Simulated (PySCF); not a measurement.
ethenoxy(methyl)silane (C3H8OSi), SMILES C=CO[SiH2]C. Heavy atoms are numbered as in [CH2:1]=[CH:2][O:3][SiH2:4][CH3:5]. Hydrogens are named by the atom that carries them.

Geometry: B3LYP-D3(BJ)/def2-SVP. The values are those of a single conformer.

The numbers are results of PySCF with r2SCAN/def2-TZVP, not measurements.

ESP charges are fitted to the potential on shells at 1.4 to 2.0 van der Waals radii. Atomic charges (e), one atom of each kind:

```csv
atom,meta-Löwdin,ESP fit,IAO,Mulliken,Löwdin
C1 (CH2),-0.37,-0.62,-0.43,-0.35,-0.27
C2 (CH),0.11,0.07,0.08,0.09,-0.32
O3,-0.56,-0.31,-0.58,-0.35,0.13
Si4 (SiH2),0.88,0.75,1.03,0.42,0.22
C5 (CH3),-0.61,-0.87,-0.75,-0.47,-0.46
H on C1,0.12,0.21,0.15,0.13,0.12
H on C2,0.12,0.14,0.15,0.11,0.13
H on Si4,-0.12,-0.14,-0.16,-0.05,-0.04
H on C5,0.14,0.23,0.17,0.13,0.13
```

Problem. Give the Mayer and Wiberg (Löwdin basis) orders of the bonds. (The exact figures need the calculation; the answer reports its results.)

Solution. 
| bond | Mayer | Wiberg |
|---|---|---|
| C1–C2 | 1.82 | 2.18 |
| C2–O3 | 1.07 | 1.66 |
| O3–Si4 | 1.06 | 1.40 |
| Si4–C5 | 1.02 | 1.26 |
